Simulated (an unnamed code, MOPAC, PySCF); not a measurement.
Interaction energy of C2H6Mg ··· CO (SMILES [CH3][Mg][CH3] and [C-]#[O+]). Monomers: optimised at B3LYP-D3(BJ) (def2-TZVP), held rigid. Orientation: lowest of the rigid-body minima from ten starts at GFN2-xTB (searched outside a hard wall at short contacts). R is the distance of the centres of mass, along which the second monomer moves. The shortest distances reach bonding range, where SAPT0 and rigid monomers are unreliable.

Levels: RKS-B3LYP/6-31G* = restricted B3LYP/6-31G*, spherical d, no counterpoise correction in PySCF; RKS-BP86/6-31G* = restricted BP86/6-31G*, spherical d, no counterpoise correction (PySCF); PM3, restricted, heats of formation (MOPAC); CCSD(T)/aug-cc-pVDZ = CCSD(T) on RHF/aug-cc-pVDZ, frozen core, counterpoise-corrected run with the unnamed code.

Interaction energies in kcal/mol; the last columns give the difference from CCSD(T):

| R / Å | RKS-B3LYP/6-31G* | RKS-BP86/6-31G* | PM3 | CCSD(T)/aug-cc-pVDZ | RKS-B3LYP/6-31G* − CCSD(T)/aug-cc-pVDZ | RKS-BP86/6-31G* − CCSD(T)/aug-cc-pVDZ | PM3 − CCSD(T)/aug-cc-pVDZ |
|---|---|---|---|---|---|---|---|
| 2.32 | 13.75 | 11.15 | -2.97 | 19.61 | -5.86 | -8.46 | -22.58 |
| 2.50 | 5.85 | 3.84 | 1.21 | 10.35 | -4.51 | -6.52 | -9.14 |
| 2.72 | 1.16 | -0.19 | 2.40 | 4.42 | -3.26 | -4.61 | -2.01 |
| 2.89 | -0.53 | -1.45 | 6.08 | 2.02 | -2.55 | -3.47 | 4.06 |
| 3.21 | -1.67 | -2.01 | 11.98 | -0.01 | -1.66 | -2.00 | 11.98 |
| 3.48 | -1.78 | -1.83 | 9.96 | -0.55 | -1.23 | -1.28 | 10.50 |
| 3.99 | -1.44 | -1.25 | 4.61 | -0.62 | -0.82 | -0.64 | 5.23 |
| 4.73 | -0.84 | -0.70 | 1.48 | -0.34 | -0.51 | -0.36 | 1.81 |
| 5.66 | -0.31 | -0.28 | 0.39 | -0.13 | -0.18 | -0.14 | 0.53 |
| 6.98 | -0.03 | -0.04 | 0.06 | -0.04 | 0.01 | 0.01 | 0.10 |

RKS-B3LYP/6-31G* is furthest from CCSD(T)/aug-cc-pVDZ at 2.32 (-5.86 kcal/mol, below); its mean absolute difference over the points is 2.06 kcal/mol.

RKS-BP86/6-31G* is furthest from CCSD(T)/aug-cc-pVDZ at 2.32 (-8.46 kcal/mol, below); its mean absolute difference over the points is 2.75 kcal/mol.

PM3 is furthest from CCSD(T)/aug-cc-pVDZ at 2.32 (-22.58 kcal/mol, below); its mean absolute difference over the points is 6.80 kcal/mol.
